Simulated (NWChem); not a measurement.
# BPH$_{6}$; SMILES of its parts B.P

```xyz
8

B      0.0000     0.0000    -1.3695
H      0.7676     0.9130    -1.6602
H      0.4069    -1.1213    -1.6602
H     -1.1745     0.2083    -1.6602
P      0.0000     0.0000     0.5524
H      1.2365    -0.2192     1.2353
H     -0.8081    -0.9612     1.2353
H     -0.4284     1.1804     1.2353
```
Atoms are numbered in this order, from 1.

Results from NWChem. Structure relaxed at the PBE-D3(BJ)/def2-SVP level. GIAO values for the isolated, static molecule; σ is the absolute isotropic shielding.

**Question.** What does the run give for PBE0/def2-TZVP? Quantities: σ B1 (ppm); σ H2 (ppm); σ P5 (ppm); σ H6 (ppm).

**Answer.** 
| Item | Value |
|---|---|
| σ B1 (ppm) | 153.7 |
| σ H2 (ppm) | 30.18 |
| σ P5 (ppm) | 419.8 |
| σ H6 (ppm) | 26.81 |
